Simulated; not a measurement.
Lr4+, 99 electrons, occupied as [Rn] 5f13 (the NIST ground configuration). Calculated with a radial shooting solver on a logarithmic mesh with Libxc functionals: scalar-relativistic Kohn-Sham, LDA (Slater exchange, Perdew-Wang correlation), spin-unpolarised, spherical densities, point nucleus.

Local quantities along the radius. ELF = 1/(1 + alpha^2) is the electron localisation function; alpha = (tau - tau_W)/tau_unif compares the Pauli kinetic energy density with that of the uniform gas; r v_xc is r times the local exchange-correlation potential (hartree bohr); s = |grad rho|/(2 (3 pi^2)^(1/3) rho^(4/3)) is the reduced gradient. tau is taken from the large components.

r (bohr)     ELF    alpha    r v_xc       s
0.0006673  1.000  0.01462   -0.1105   1.190
0.0009043  1.000  0.01751   -0.1374   1.016
0.001235   1.000  0.02181   -0.1708  0.8845
0.001674   0.999  0.02824   -0.2094  0.7935
0.002287   0.998  0.03909   -0.2551  0.7335
0.0031     0.997  0.05788   -0.3045  0.7043
0.004235   0.991  0.09565   -0.3577  0.7029
0.00574    0.970   0.1754   -0.4077  0.7270
0.007841   0.880   0.3695   -0.4520  0.7643
0.01063    0.612   0.7957   -0.4874  0.7583
0.01452    0.352    1.357   -0.5306  0.5924
0.01968    0.405    1.211   -0.6103  0.3456
0.02688    0.665   0.7099   -0.7331  0.2905
0.03643    0.745   0.5853   -0.8405  0.3934
0.04977    0.517   0.9669   -0.8930  0.4761
0.06745    0.359    1.336   -0.9614  0.2849
0.09215    0.638   0.7540    -1.136  0.2210
0.1249     0.630   0.7667    -1.224  0.4000
0.1706     0.325    1.440    -1.229  0.2968
0.2312     0.635   0.7586    -1.425  0.1903
0.3159     0.630   0.7670    -1.455  0.4591
0.4281     0.292    1.557    -1.305  0.4039
0.5849     0.617   0.7873    -1.425  0.2629
0.7927     0.545   0.9142    -1.429  0.4410
1.083      0.471    1.059    -1.323  0.5123
1.468      0.534   0.9333    -1.178  0.7460
2.005      0.342    1.387   -0.8883   1.520
2.717      0.049    4.383   -0.5273   3.993
3.712      0.001    36.44   -0.2193   15.58
5.031      0.000    906.3  -0.05741   94.79

On this mesh the ELF has minima near r = 0.017, 0.067, 0.17, 0.43, 1.1 bohr, which separate the shells, and maxima near 0.036 (0.74), 0.11 (0.70), 0.27 (0.71), 0.68 (0.63), 1.5 (0.53).

Self-consistent cycle (total energy in hartree, residual of the potential): 1: -37480.02700, 3e+01; 2: -37521.67193, 2e+01; 3: -37528.53912, 2e+00; 4: -37527.22813, 2e+00; 5: -37527.89274, 4e-01; 6: -37527.91935, 7e-02; 7: -37527.92125, 4e-03; 8: -37527.92135, 5e-03; 9: -37527.92141, 6e-04; 10: -37527.92141, 1e-04; 11: -37527.92141, 5e-05; 12: -37527.92141, 5e-06; 13: -37527.92141, 2e-08; 14: -37527.92141, 9e-09.

Run time: the calculation behind this needed 0.27 s (wall time) on one thread (processor not recorded).
